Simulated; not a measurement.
Problem. Rg, 111 electrons, occupied as [Rn] 5f14 6d10 7s1 (a chosen configuration; the ground configuration is not known). Method: Dirac Kohn-Sham, BLYP, spin-unpolarised, spherical densities, finite nucleus; Fermi nuclear charge, rms radius 6.05 fm (estimated from 0.836 A^(1/3) + 0.57 fm); computed with a radial shooting solver on a logarithmic mesh with Libxc functionals.

Spin-orbit splittings of the eigenvalues, e(l+1/2) - e(l-1/2), with zeta = 2 splitting/(2l+1) and mean radii in bohr:

| shell | occ. | splitting (eV) | zeta (eV) | <r> j=l-1/2 | <r> j=l+1/2 |
|---|---|---|---|---|---|
| 2p | 6 | 10300 | 6867 | 0.03187 | 0.04508 |
| 3p | 6 | 2484 | 1656 | 0.1003 | 0.1239 |
| 3d | 10 | ? | ? | 0.1056 | 0.1120 |
| 4p | 6 | 704.6 | 469.8 | 0.2284 | 0.2715 |
| 4d | 10 | 115.0 | 45.98 | 0.2630 | 0.2746 |
| 4f | 14 | 33.68 | 9.622 | 0.2540 | 0.2593 |
| 5p | 6 | 200.0 | 133.4 | 0.4698 | 0.5552 |
| 5d | 10 | 28.47 | 11.39 | 0.5888 | 0.6147 |
| 5f | 14 | 5.825 | 1.664 | 0.7234 | 0.7413 |
| 6p | 6 | 39.98 | 26.65 | 1.023 | 1.266 |
| 6d | 10 | 2.721 | 1.088 | 1.764 | 1.953 |

Estimate the 3d splitting.

Solution. 429.6 eV (zeta = 171.8 eV).

Cost: the run behind this needed 0.28 s (wall time) on one thread (processor not recorded).
